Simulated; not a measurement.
Species: the europium ion Eu4+. Configuration: [Kr] 4d10 4f6 5s2 5p5 (not the ground configuration). Calculated with a radial shooting solver on a logarithmic mesh with Libxc functionals: Dirac Kohn-Sham, LDA (Slater exchange, Perdew-Wang correlation), spin-unpolarised, spherical densities, finite nucleus; open shells are shared between the two j in proportion to 2j + 1; Fermi nuclear charge, rms radius 5.1115 fm.

Unscreened Slater integrals over Kohn-Sham orbitals (eV). Large and small components are both included. Empty in this configuration: 5d3/2.

| integral | value |
|---|---|
| F0(4f7/2,4f7/2) | 29.282 |
| F2(4f7/2,4f7/2) | 13.835 |
| F4(4f7/2,4f7/2) | 8.6598 |
| F6(4f7/2,4f7/2) | 6.2238 |
| F0(4f7/2,4f5/2) | 29.435 |
| F2(4f7/2,4f5/2) | 13.910 |
| F4(4f7/2,4f5/2) | 8.7075 |
| G2(4f7/2,4f5/2) | 13.881 |
| G4(4f7/2,4f5/2) | 8.6904 |
| G6(4f7/2,4f5/2) | 6.2463 |
| F0(4f7/2,5p3/2) | 18.950 |
| F2(4f7/2,5p3/2) | 6.7001 |
| G2(4f7/2,5p3/2) | 3.4787 |
| G4(4f7/2,5p3/2) | 2.7123 |
| F0(4f7/2,5p1/2) | 19.739 |
| G4(4f7/2,5p1/2) | 3.0610 |
| F0(4f7/2,5d3/2) | 15.354 |
| F2(4f7/2,5d3/2) | 4.3783 |
| G3(4f7/2,5d3/2) | 1.7745 |
| G5(4f7/2,5d3/2) | 1.3602 |
| F0(4f5/2,4f5/2) | 29.590 |
| F2(4f5/2,4f5/2) | 13.987 |
| F4(4f5/2,4f5/2) | 8.7570 |
| F0(4f5/2,5p3/2) | 18.988 |
| F2(4f5/2,5p3/2) | 6.6595 |
| G2(4f5/2,5p3/2) | 3.4150 |
| G4(4f5/2,5p3/2) | 2.6701 |
| F0(4f5/2,5p1/2) | 19.782 |
| G2(4f5/2,5p1/2) | 3.9109 |
| F0(4f5/2,5d3/2) | 15.376 |
| F2(4f5/2,5d3/2) | 4.3402 |
| G1(4f5/2,5d3/2) | 2.1044 |
| G3(4f5/2,5d3/2) | 1.7405 |
| F0(5p3/2,5p3/2) | 15.892 |
| F2(5p3/2,5p3/2) | 8.6242 |
| F0(5p3/2,5p1/2) | 16.282 |
| G2(5p3/2,5p1/2) | 8.7498 |
| F0(5p3/2,5d3/2) | 13.712 |
| F2(5p3/2,5d3/2) | 6.9943 |
| G1(5p3/2,5d3/2) | 8.4682 |
| G3(5p3/2,5d3/2) | 5.2866 |
| F0(5p1/2,5p1/2) | 16.715 |
| F0(5p1/2,5d3/2) | 13.932 |
| G1(5p1/2,5d3/2) | 8.0597 |
| F0(5d3/2,5d3/2) | 12.327 |
| F2(5d3/2,5d3/2) | 6.6000 |

Time and hardware: the calculation behind this needed 0.16 s (wall time) on one thread of Arm Neoverse V2. The host was shared with other jobs.
